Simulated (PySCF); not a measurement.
**Telling isomers of C$_{3}$H$_{10}$O$_{2}$Si$_{2}$ apart by NMR**

Non-relativistic, no solvent, single conformer, averaged over atoms made equivalent by symmetry, fast rotation or ring inversion. NMR shieldings at PBE0/pcSseg-1/GIAO; geometry from GFN2-xTB; PySCF 2.14.

Scale: 1H (σref 31.72), 13C (σref 186.93) against TMS (reference shieldings calculated alike). Where no couplings were computed, multiplicities follow the n + 1 count of equivalent neighbours, and m marks all less simple cases (inequivalent or close neighbours, rings, F or P nearby). Shifts are as computed. Against solution values, carbons near 30 ppm lie about +3 ppm off and those near 130 ppm about +5 ppm. Of 1309 compounds with measured shifts, 239 miss one by over three times the rms of a fit or turn the order of signals round; such compounds aren't used in these exercises. OH and NH positions are gas-phase values without hydrogen bonding to other molecules.

(1) Tabulate the signals of `[SiH3]OC[SiH]1COC1`, `C[Si@@H]1C[C@H]1[SiH](O)O`, `CO[SiH2]O/C=C/[SiH3]` and their relative energies.

(2) What is the quickest way to tell C[Si@@H]1C[C@H]1[SiH](O)O from CO[SiH2]O/C=C/[SiH3]?

(3) What is the quickest way to tell [SiH3]OC[SiH]1COC1 from C[Si@@H]1C[C@H]1[SiH](O)O?

(4) What is the quickest way to tell [SiH3]OC[SiH]1COC1 from CO[SiH2]O/C=C/[SiH3]?

Results:

(1) 
| SMILES | carbon types | δC | δH | E rel. (kcal/mol) |
| --- | --- | --- | --- | --- |
| [SiH3]OC[SiH]1COC1 | 3×CH2 | 70.1, 58.8 | 5.49 (m, 1H), 4.84 (s, 3H), 4.70 (m, 2H), 4.65 (m, 2H), 4.00 (d, 2H) | 72.1 |
| C[Si@@H]1C[C@H]1[SiH](O)O | 1×CH 1×CH2 1×CH3 | -0.6, -6.6, -7.5 | 4.69 (d, 1H), 3.07 (m, 1H), 1.73 (br s, 1H), 1.68 (br s, 1H), 0.47 (m, 1H), 0.26 (d, 3H), 0.06 (m, 1H), 0.04 (m, 1H) | 0.0 |
| CO[SiH2]O/C=C/[SiH3] | 2×CH 1×CH3 | 154.7, 101.2, 52.7 | 6.64 (d, 1H), 5.17 (m, 1H), 4.84 (s, 2H), 4.17 (d, 3H), 3.97 (s, 3H) | 31.5 |

Energies are electronic energies at PBE0/pcSseg-1 on these geometries, without zero-point or thermal terms, each for the one conformer computed, which needn't be the lowest.

(2) Both give the same number of carbon signals, but DEPT or the intensities differ. The first has a three-membered-ring carbon (CH) at -0.6 ppm, the second an alkene carbon bearing oxygen (CH) at 154.7 ppm. In the proton spectra the most deshielded non-exchanging signals are 4.69 (d, 1H) and 6.64 (d, 1H).

(3) Count the carbon signals: 2 against 3. The first has an sp3 CH2 bonded to O and Si at 70.1 ppm, the second a three-membered-ring carbon (CH) at -0.6 ppm. In the proton spectra the most deshielded non-exchanging signals are 5.49 (m, 1H) and 4.69 (d, 1H).

(4) Count the carbon signals: 2 against 3. The first has an sp3 CH2 bonded to O and Si at 70.1 ppm, the second an alkene carbon bearing oxygen (CH) at 154.7 ppm. In the proton spectra the most deshielded non-exchanging signals are 5.49 (m, 1H) and 6.64 (d, 1H).

Timing: 3 timed runs behind this (PBE0/pcSseg-1 NMR shielding; inputs of 17 atoms) needed 36 to 95 s of wall time each, on one thread of various Arm Neoverse and Intel Xeon processors. The hosts were shared, so the times are rough.
